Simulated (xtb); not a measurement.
xtb input (GFN2-xTB):

```bash
xtb mol.xyz --gfn 2 --ohess tight --chrg 0 --uhf 0
```
mol.xyz:
```
20

C      0.63786577     0.55057475     1.33764877
C      0.22581711     1.54311333     0.21030620
N     -0.32236858     0.86089482    -0.92788342
C     -1.51513946     0.04252312    -0.51496578
C     -1.12945129    -0.92887857     0.61413913
N      0.30841803    -0.85187225     0.95472453
C      1.07924496    -1.15367451    -0.27446462
C      0.70640308    -0.07363454    -1.38999514
H      0.06770698     0.72271882     2.24195192
H      1.68351136     0.64490004     1.60175504
H      1.06278057     2.14097111    -0.15996860
H     -0.55122443     2.22289779     0.59261344
H     -2.28424796     0.73958405    -0.15395623
H     -1.89051033    -0.49018220    -1.30067334
H     -1.66896771    -0.72349742     1.58626524
H     -1.32006190    -1.94010144     0.33110614
H      2.14727349    -1.04186783    -0.11870504
H      0.88045783    -2.17412993    -0.62215536
H      0.23001186    -0.61265294    -2.25363236
H      1.52548881     0.50555033    -1.78376890
```

Output:

```
           -------------------------------------------------
          |                Calculation Setup                |
           -------------------------------------------------

           -------------------------------------------------
          |                 G F N 2 - x T B                 |
           -------------------------------------------------

        Reference                      10.1021/acs.jctc.8b01176
      * Hamiltonian:
        H0-scaling (s, p, d)           1.850000    2.230000    2.230000
        zeta-weighting                 0.500000
      * Dispersion:
        s8                             2.700000
        a1                             0.520000
        a2                             5.000000
        s9                             5.000000
      * Repulsion:
        kExp                           1.500000    1.000000
        rExp                           1.000000
      * Coulomb:
        alpha                          2.000000
        third order                    shell-resolved
        anisotropic                    true
        a3                             3.000000
        a5                             4.000000
        cn-shift                       1.200000
        cn-exp                         4.000000
        max-rad                        5.000000

          ...................................................
          :                      SETUP                      :
          :.................................................:
          :  # basis functions                  44          :
          :  # atomic orbitals                  44          :
          :  # shells                           28          :
          :  # electrons                        46          :
          :  max. iterations                   250          :
          :  Hamiltonian                  GFN2-xTB          :
          :  restarted?                      false          :
          :  GBSA solvation                  false          :
          :  PC potential                    false          :
          :  electronic temp.          300.0000000     K    :
          :  accuracy                    1.0000000          :
          :  -> integral cutoff          0.2500000E+02      :
          :  -> integral neglect         0.1000000E-07      :
          :  -> SCF convergence          0.1000000E-05 Eh   :
          :  -> wf. convergence          0.1000000E-03 e    :
          :  Broyden damping             0.4000000          :
          :  net charge                          0          :
          :  unpaired electrons                  0          :
          ...................................................

 iter      E             dE          RMSdq      gap      omega  full diag
   1    -25.0774431 -0.250774E+02  0.261E+00    8.95       0.0  T
   2    -25.1067680 -0.293248E-01  0.163E+00    8.88       1.0  T
   3    -25.1074994 -0.731471E-03  0.663E-01    8.75       1.0  T
   4    -25.1076188 -0.119347E-03  0.641E-02    8.66       1.0  T
   5    -25.1076351 -0.162900E-04  0.362E-02    8.66       1.0  T
   6    -25.1076356 -0.540073E-06  0.642E-03    8.66       3.5  T
[...]
           -------------------------------------------------
          |               Frequency Printout                |
           -------------------------------------------------
 projected vibrational frequencies (cm⁻¹)
eigval :       -0.00    -0.00    -0.00     0.00     0.00     0.00
eigval :       72.08   335.96   336.05   428.96   429.00   569.42
eigval :      569.46   589.80   820.27   826.95   861.67   863.56
eigval :      863.65   955.32   963.99   964.14   998.68  1028.59
eigval :     1045.24  1045.28  1092.35  1092.42  1134.10  1169.48
eigval :     1169.54  1199.55  1269.87  1269.89  1275.49  1275.57
eigval :     1296.37  1296.42  1300.66  1300.71  1310.31  1319.88
eigval :     1472.64  1472.70  1489.65  1489.71  1490.66  1508.52
eigval :     2952.27  2956.30  2956.39  2964.14  2969.32  2970.65
eigval :     2970.72  2972.39  2972.51  2974.38  2979.21  2979.37
 reduced masses (amu)
   1: 11.08   2: 10.65   3:  9.77   4: 10.98   5: 10.42   6: 10.24   7:  6.01   8:  6.47
   9:  6.47  10:  8.33  11:  8.33  12:  9.78  13:  9.78  14: 13.31  15: 10.89  16:  2.72
  17: 11.11  18:  3.15  19:  3.15  20: 11.07  21: 10.06  22: 10.06  23:  4.72  24:  9.36
  25:  8.38  26:  8.38  27:  8.66  28:  8.66  29:  1.37  30:  6.48  31:  6.48  32:  2.33
  33:  3.94  34:  3.94  35:  2.71  36:  2.71  37:  6.51  38:  6.50  39:  5.66  40:  5.66
  41:  4.33  42:  3.90  43:  1.86  44:  1.86  45:  1.88  46:  1.88  47:  1.89  48:  1.90
  49:  1.97  50:  1.93  51:  1.93  52:  2.05  53:  1.48  54:  1.49  55:  1.49  56:  1.87
  57:  1.89  58:  1.47  59:  1.59  60:  1.60
 IR intensities (km·mol⁻¹)
   1:  0.00   2:  0.00   3:  0.00   4:  0.00   5:  0.00   6:  0.00   7:  0.00   8:  0.00
   9:  0.00  10:  0.74  11:  0.77  12:  0.00  13:  0.00  14:  0.00  15: 84.81  16:  0.71
  17:  0.00  18:  3.43  19:  3.52  20:  8.55  21:  1.08  22:  1.03  23:  0.00  24:  0.00
Molecule has the following symmetry elements: (C3) 3*(C2) (S3) 4*(sigma)
It seems to be the D3h point group
  25:  0.00  26:  0.00  27: 21.82  28: 21.94  29:  0.00  30:  0.00  31:  0.00  32:  0.00
  33:  0.00  34:  0.00  35:  0.25  36:  0.23  37:  9.28  38:  9.10  39:  0.00  40:  0.01
  41: 42.44  42:  0.00  43:  0.00  44:  0.00  45:  0.98  46:  1.04  47:  1.00  48:  0.00
  49:  0.00  50:  0.02  51:  0.03  52:  0.12  53: 99.56  54:  0.70  55:  0.65  56: 25.55
  57: 30.46  58:  0.04  59:222.37  60:226.57
 Raman intensities (Ä⁴*amu⁻¹)
   1:  0.00   2:  0.00   3:  0.00   4:  0.00   5:  0.00   6:  0.00   7:  0.00   8:  0.00
   9:  0.00  10:  0.00  11:  0.00  12:  0.00  13:  0.00  14:  0.00  15:  0.00  16:  0.00
  17:  0.00  18:  0.00  19:  0.00  20:  0.00  21:  0.00  22:  0.00  23:  0.00  24:  0.00
  25:  0.00  26:  0.00  27:  0.00  28:  0.00  29:  0.00  30:  0.00  31:  0.00  32:  0.00
  33:  0.00  34:  0.00  35:  0.00  36:  0.00  37:  0.00  38:  0.00  39:  0.00  40:  0.00
  41:  0.00  42:  0.00  43:  0.00  44:  0.00  45:  0.00  46:  0.00  47:  0.00  48:  0.00
  49:  0.00  50:  0.00  51:  0.00  52:  0.00  53:  0.00  54:  0.00  55:  0.00  56:  0.00
  57:  0.00  58:  0.00  59:  0.00  60:  0.00
 output can be read by thermo (or use thermo option).
 writing <g98.out> molden fake output.
 recommended (thermochemical) frequency scaling factor: 1.0
           -------------------------------------------------
          |             Thermodynamic Functions             |
           -------------------------------------------------

d3h symmetry found (for desy threshold:  0.10E+00) used in thermo

          ...................................................
          :                      SETUP                      :
          :.................................................:
          :  # frequencies                          54      :
          :  # imaginary freq.                       0      :
          :  linear?                             false      :
          :  only rotor calc.                    false      :
          :  symmetry                              d3h      :
          :  rotational number                       6      :
          :  scaling factor                  1.0000000      :
          :  rotor cutoff                   50.0000000 cm⁻¹ :
          :  imag. cutoff                  -20.0000000 cm⁻¹ :
          :.................................................:

    mode    ω/cm⁻¹     T·S(HO)/kcal·mol⁻¹    T·S(FR)/kcal·mol⁻¹   T·S(vib)
   ------------------------------------------------------------------------
       1     72.08    -1.22112 ( 81.20%)    -0.94783 ( 18.80%)    -1.16974
   ------------------------------------------------------------------------

   temp. (K)  partition function   enthalpy   heat capacity  entropy
                                   cal/mol     cal/K/mol   cal/K/mol   J/K/mol
 298.15  VIB   10.2                 2192.618     20.067     11.790
         ROT  0.346E+05              888.752      2.981     23.753
         INT  0.352E+06             3081.371     23.048     35.543
         TR   0.115E+28             1481.254      4.968     40.042
         TOT                        4562.6248    28.0165    75.5852   316.2483

       T/K    H(0)-H(T)+PV         H(T)/Eh          T*S/Eh         G(T)/Eh
   ------------------------------------------------------------------------
    298.15    0.727101E-02    0.186978E+00    0.359129E-01    0.151065E+00
   ------------------------------------------------------------------------

         :::::::::::::::::::::::::::::::::::::::::::::::::::::
         ::                  THERMODYNAMIC                  ::
         :::::::::::::::::::::::::::::::::::::::::::::::::::::
         :: total free energy         -24.672780033843 Eh   ::
         ::.................................................::
         :: total energy              -24.823844935212 Eh   ::
         :: zero point energy           0.179706844641 Eh   ::
         :: G(RRHO) w/o ZPVE           -0.028641943272 Eh   ::
         :: G(RRHO) contrib.            0.151064901369 Eh   ::
         :::::::::::::::::::::::::::::::::::::::::::::::::::::

optimized geometry written to: xtbopt.xyz
Note: The following floating-point exceptions are signalling: IEEE_UNDERFLOW_FLAG IEEE_DENORMAL
normal termination of xtb

           -------------------------------------------------
          | TOTAL ENERGY              -24.823844935212 Eh   |
          | TOTAL ENTHALPY            -24.636867085209 Eh   |
          | TOTAL FREE ENERGY         -24.672780033843 Eh   |
          | GRADIENT NORM               0.000176202426 Eh/α |
          | HOMO-LUMO GAP               9.213719577218 eV   |
           -------------------------------------------------

------------------------------------------------------------------------
------------------------------------------------------------------------
 total:
 SCF:
 ANC optimizer:
 analytical hessian:
```
